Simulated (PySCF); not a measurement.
Cartesian coordinates (Å):
```xyz
6

N      1.1514    -0.2019    -0.0103
Si    -0.6292     0.1103     0.0060
H      2.1623    -0.3789    -0.0206
H     -0.8454     0.3673     1.4477
H     -0.7058     1.2798    -0.8983
H     -1.1333    -1.1765    -0.5245
```
Charge +1, spin multiplicity 3.

Problem. Predict the highest occupied spin orbital and total energy from PBE0-D3(BJ)/def2-TZVP (PySCF 2.14.0).

Solution. 
```
Quantity                             Result
-----------------------------  ------------
highest occupied spin orbital     -16.06 eV
total energy                   -346.0770 Ha
```
